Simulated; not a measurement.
Harmonic frequencies (cm⁻¹) at PBE0-D4/def2-TZVP from the program: 127, 136, 259, 390, 547, 550, 567, 876, 982, 1035, 1040, 1285, 1320, 1693, 2357, 2373, 3203, 3209.

Which molecule is it?
A. `[Cl][Nb]([Cl])([Cl])[Cl]`•
B. `NO`
C. `N#C/C=C/C#N`
D. `O=S1(=O)C=CC1`

C.

Wall-clock times of runs on species here: PBE0-D4/def2-TZVP vibrational analysis (4 runs), 9 s to 2.3 min each. They ran on 2 to 4 threads of various AMD EPYC and Arm Neoverse processors, plus one NVIDIA H100 GPU for one of the runs. Shared hosts and GPUs; development build.
